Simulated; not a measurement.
Reactions of `O[SiH](O)[NH][GeH3]`.

Calculated with an electronic-structure code (gas phase, PBE0-D4/def2-TZVP geometries, no zero-point term in ΔE). CCSD(T)/CBS adds triple-zeta CCSD(T) − MP2 to the extrapolated MP2 energy (def2 sets, frozen cores). This one scheme is used for every species. Double bonds are as drawn, so ΔE can hold a change between cis and trans. Functionals use def2-TZVPP. For Br, Ga, Ge, Mg outer-core shells are correlated without core-valence functions, which leaves a few kJ/mol of doubt a bond. Scalar relativity is left out up to krypton. Each species was taken in one conformer, which may not be the lowest.

```json
{"reaction": "`O[SiH](O)[NH][GeH3]` + `[SiH3]/C=C\\[SiH2]Cl` → `O[SiH](O)/C=C\\[SiH2]Cl` + `[SiH3][NH][GeH3]`", "PBE-D4 (kJ/mol)": "13", "B2PLYP (kJ/mol)": "12", "HF/CBS(def2) (kJ/mol)": "14", "ωB97X-V (kJ/mol)": "11", "CCSD(T)/CBS(def2) (kJ/mol)": "14"}
{"reaction": "`O[SiH](O)[NH][GeH3]` + `[NH2][Mg][OH]` → `[OH][GeH2][NH][SiH](O)O` + `[NH2][MgH]`", "PBE-D4 (kJ/mol)": "58", "B2PLYP (kJ/mol)": "67", "HF/CBS(def2) (kJ/mol)": "70", "ωB97X-V (kJ/mol)": "60", "CCSD(T)/CBS(def2) (kJ/mol)": "70"}
{"reaction": "`O[SiH](O)[NH][GeH3]` → `[NH2][GeH3]` + `O[Si]O`", "PBE-D4 (kJ/mol)": "196", "B2PLYP (kJ/mol)": "205", "HF/CBS(def2) (kJ/mol)": "221", "ωB97X-V (kJ/mol)": "221", "CCSD(T)/CBS(def2) (kJ/mol)": "218"}
{"reaction": "`O[SiH](O)[NH][GeH3]` + `CN[SiH2]F` → `CN([SiH2]F)[SiH](O)O` + `[NH2][GeH3]`", "PBE-D4 (kJ/mol)": "9", "B2PLYP (kJ/mol)": "14", "HF/CBS(def2) (kJ/mol)": "23", "ωB97X-V (kJ/mol)": "11", "CCSD(T)/CBS(def2) (kJ/mol)": "12"}
{"reaction": "`O[SiH](O)[NH][GeH3]` + `N[SiH](F)Cl` → `O[SiH](F)[NH][GeH3]` + `N[SiH](O)Cl`", "PBE-D4 (kJ/mol)": "-5", "B2PLYP (kJ/mol)": "-6", "HF/CBS(def2) (kJ/mol)": "-6", "ωB97X-V (kJ/mol)": "-5", "CCSD(T)/CBS(def2) (kJ/mol)": "-5"}
{"reaction": "`O[SiH](O)[NH][GeH3]` + `O[SiH](Cl)[O][GeH3]` → `O[SiH](O)O[SiH](O)Cl` + `[GeH3][NH][GeH3]`", "PBE-D4 (kJ/mol)": "-20", "B2PLYP (kJ/mol)": "-21", "HF/CBS(def2) (kJ/mol)": "-20", "ωB97X-V (kJ/mol)": "-19", "CCSD(T)/CBS(def2) (kJ/mol)": "-23"}
{"reaction": "`O[SiH](O)[NH][GeH3]` + `[OH][GeH3]` → `O[SiH](O)[O][GeH3]` + `[NH2][GeH3]`", "PBE-D4 (kJ/mol)": "-47", "B2PLYP (kJ/mol)": "-56", "HF/CBS(def2) (kJ/mol)": "-65", "ωB97X-V (kJ/mol)": "-53", "CCSD(T)/CBS(def2) (kJ/mol)": "-52"}
{"reaction": "`O[SiH](O)[NH][GeH3]` + `[F][Ga]([Cl])[Br]` → `O[SiH](F)[NH][GeH3]` + `[OH][Ga]([Cl])[Br]`", "PBE-D4 (kJ/mol)": "-24", "B2PLYP (kJ/mol)": "-27", "HF/CBS(def2) (kJ/mol)": "-22", "ωB97X-V (kJ/mol)": "-24", "CCSD(T)/CBS(def2) (kJ/mol)": "-29"}
{"reaction": "`O[SiH](O)[NH][GeH3]` + `O[SiH2]B(F)Cl` → `F[B](Cl)[GeH3]` + `O[SiH2]N[SiH](O)O`", "PBE-D4 (kJ/mol)": "-85", "B2PLYP (kJ/mol)": "-86", "HF/CBS(def2) (kJ/mol)": "-76", "ωB97X-V (kJ/mol)": "-84", "CCSD(T)/CBS(def2) (kJ/mol)": "-87"}
{"reaction": "`O[SiH](O)[NH][GeH3]` + `N=C1O[SiH2]1` → `[GeH3]/[N]=C1\\O[SiH2]1` + `N[SiH](O)O`", "PBE-D4 (kJ/mol)": "-4", "B2PLYP (kJ/mol)": "-6", "HF/CBS(def2) (kJ/mol)": "2", "ωB97X-V (kJ/mol)": "0", "CCSD(T)/CBS(def2) (kJ/mol)": "-2"}
```

Largest T1 diagnostic: 0.017, for `N=C1O[SiH2]1`.

Wall-clock times of runs on species here (4 to 15 atoms): PBE-D4/def2-TZVPP single point (27 runs), 0.4 to 15 s each on 2 to 4 threads, plus one NVIDIA H100 GPU for 6 of the runs; PBE0-D4/def2-TZVPP single point (27 runs), 0.4 to 15 s each on 2 to 4 threads, plus one NVIDIA H100 GPU for 6 of the runs; wB97X-V/def2-TZVPP single point (27 runs), 1 to 14 s each on 2 to 4 threads, plus one NVIDIA H100 GPU for 6 of the runs; CCSD(T)/def2-TZVPP single point (27 runs), 2 s to 4.2 min each on 2 to 4 threads, plus one NVIDIA H100 GPU for 10 of the runs; PBE0-D4/def2-TZVP relaxation (27 runs), 2.2 s to 3 min each on 2 to 4 threads, plus one NVIDIA H100 GPU for 8 of the runs; PBE0-D4/def2-TZVP vibrational analysis (18 runs), 11 s to 3.2 min each on 2 to 4 threads, plus one NVIDIA H100 GPU for one of the runs. They ran on various AMD EPYC, Arm Neoverse and Intel Xeon processors (where recorded). Some hosts and some GPUs were shared with other jobs. The program was a development build.
